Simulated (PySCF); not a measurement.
PySCF was given this input:
```python
from pyscf import gto, scf, dft

mol = gto.Mole()
mol.atom = '''
    B     0.176118    0.313190    0.650122
    Cl   -0.265124   -0.466463    2.024289
    F     0.821529    1.417439    0.680305
    O    -0.081632   -0.173387   -0.493898
    Si    0.101876   -0.223656   -2.255956
    H     0.639677    0.880292   -2.836390
    H    -1.304989   -0.162145   -2.634788
    H     0.667918   -1.550533   -2.432737
'''
mol.basis = 'sto-3g'
mol.charge = 0
mol.spin = 0
mol.verbose = 4
mol.build()

mf = dft.RKS(mol)
mf.xc = 'b3lyp'
mf.kernel()
g = mf.nuc_grad_method()
grad = g.kernel()
```

What does this run give for the dipole moment, Mulliken (on the basis functions themselves) charges in atom order, HOMO energy, number of basis functions, total energy, nuclear repulsion energy?


```
Property                                                                                                                                     Value
------------------------------------------------------------------  ------------------------------------------------------------------------------
dipole moment                                                                                                                               4.23 D
Mulliken (on the basis functions themselves) charges in atom order  B1 0.38, Cl2 -0.24, F3 -0.14, O4 -0.40, Si5 0.72, H6 -0.11, H7 -0.12, H8 -0.10
HOMO energy                                                                                                                               -5.05 eV
number of basis functions                                                                                                                       36
total energy                                                                                                                        -940.372613 Ha
nuclear repulsion energy                                                                                                               267.4684 Eh
```
